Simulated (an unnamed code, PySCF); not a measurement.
Pair of molecules: GeH4 (SMILES [GeH4]) (first 5 atoms) with CH4S (SMILES CS); geometry from B3LYP-D3(BJ)/def2-TZVP, rigid monomers moved along the line of their centres of mass till Ge1···S7 is 5.22 Å.
(charge 0, multiplicity 1):
```xyz
11

Ge     0.0000     0.1343     0.1620
H     -1.5239     0.2853     0.2258
H      0.4184    -1.2362     0.7158
H      0.6810     1.2449     0.9731
H      0.4596     0.2324    -1.3049
C      0.9910    -0.4624     5.4773
S     -0.8200    -0.3900     5.2943
H      1.4610    -0.8616     4.5809
H      1.3220     0.5650     5.6187
H      1.2763    -1.0481     6.3485
H     -1.0212    -1.7046     5.1083
```

Monomers are frozen at their geometry in the pair; levels with a basis set take the counterpoise correction.

Frozen-core correlation. Filled d and f shells under p-block atoms count as core. CBS(a, b) extrapolates the correlation energy as X⁻³ and adds the Hartree–Fock energy of set b.

Programs: the unnamed code with Gaussian orbitals; PySCF for the dispersion terms. Each number belongs to the level named beside it.

PBE/def2-TZVPPD gives -0.27 kcal/mol for the interaction energy.

Question: How do the other levels lie against it? Give each less PBE: PBE-D3(BJ)/def2-TZVPPD, r2SCAN/def2-TZVPPD, B3LYP/def2-TZVPPD, wB97M-V/def2-TZVPPD, MP2/CBS(def2-SVPD, def2-TZVPPD), MP2/CBS(def2-SVPD, def2-TZVPPD) + ΔCCSD(T)/def2-SVPD.

Answer: PBE-D3(BJ)/def2-TZVPPD -0.35; r2SCAN/def2-TZVPPD 0.00; B3LYP/def2-TZVPPD 0.27; wB97M-V/def2-TZVPPD -0.24; MP2/CBS(def2-SVPD, def2-TZVPPD) -0.24; MP2/CBS(def2-SVPD, def2-TZVPPD) + ΔCCSD(T)/def2-SVPD -0.23 kcal/mol. B3LYP lies above PBE, r2SCAN is level with it and the rest lie below; the widest gap is to PBE-D3(BJ)/def2-TZVPPD.
